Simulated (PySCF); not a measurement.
Ga(H)2(F)(MeCN) (C₂H₅FGaN), SMILES CC#N.[F][GaH2] (of its parts, which are bonded in the computed structure), neutral, multiplicity 1. Atoms are numbered in the order given.

```xyz
10

Ga    -0.8824     0.0317    -0.8742
H     -0.8540    -1.3910    -1.5329
H     -2.1118     0.7282    -0.1944
F      0.2812     1.1749    -1.5907
C      2.0206    -0.6172     2.8557
C      1.0805    -0.4677     1.7489
N      0.3443    -0.3460     0.8738
H      2.0021     0.2892     3.4773
H      3.0338    -0.7653     2.4558
H      1.7370    -1.4863     3.4661
```

The structure is a stationary point at ωB97X-D3(BJ)/def2-SVP. The structure was generated by enumeration; whether it is a known compound was not checked.

These are PySCF with PBE/def2-TZVP values and carry that method's errors.

ESP charges are fitted to the potential on shells at 1.4 to 2.0 van der Waals radii. Atomic charges (e):

| atom | meta-Löwdin | Mulliken | ESP fit |
|---|---|---|---|
| Ga1 | 0.43 | 0.36 | 0.58 |
| H2 | -0.09 | -0.11 | -0.19 |
| H3 | -0.09 | -0.11 | -0.20 |
| F4 | -0.52 | -0.40 | -0.41 |
| C5 | -0.36 | -0.24 | -0.71 |
| C6 | 0.19 | -0.11 | 0.52 |
| N7 | -0.09 | 0.07 | -0.35 |
| H8 | 0.18 | 0.18 | 0.26 |
| H9 | 0.18 | 0.18 | 0.26 |
| H10 | 0.17 | 0.18 | 0.25 |
